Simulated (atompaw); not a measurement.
## An all-electron radial function and its pseudo partner (einsteinium)

Columns: radius, all-electron u(r) and pseudo u(r) of the 6d shell (level -23.45 eV) of einsteinium in the configuration [Xe] 4f14 5d10 5f10 6s2 6p6 6d0 7s0 7p0; PBE, scalar-relativistic, PAW (atompaw) scheme, atompaw 4.2.0.5.

```tsv
r (bohr)	all-electron	pseudo
0.115	-0.0882	0.0005
0.231	0.2146	0.0041
0.346	0.0529	0.0135
0.462	-0.2125	0.0311
0.577	-0.3299	0.0582
0.692	-0.2920	0.0956
0.808	-0.1594	0.1436
0.923	0.0080	0.2002
1.038	0.1757	0.2639
1.154	0.3272	0.3328
1.269	0.4523	0.4027
1.385	0.5522	0.4716
1.500	0.6266	0.5351
1.615	0.6792	0.5911
1.731	0.7132	0.6377
1.846	0.7312	0.6724
1.962	0.7364	0.6951
2.077	0.7311	0.7052
2.192	0.7178	0.7040
2.308	0.6979	0.6925
2.423	0.6736	0.6728
2.538	0.6460	0.6470
2.654	0.6157	0.6169
2.769	0.5841	0.5848
2.885	0.5513	0.5515
3.000	0.5185	0.5185
```

(1) How many radial nodes do the two functions have?

(2) Is the pseudo-wave norm-conserving?

Results:

(1) The all-electron 6d function has n − l − 1 = 3; the pseudo-wave has 0, since the states of the same l below it are removed with the core.

(2) No, it belongs to a PAW set: the norm inside the radius is not constrained, and the difference is carried by the augmentation charge.

Run time: the atompaw run behind this took 20 s on one thread (processor not recorded).
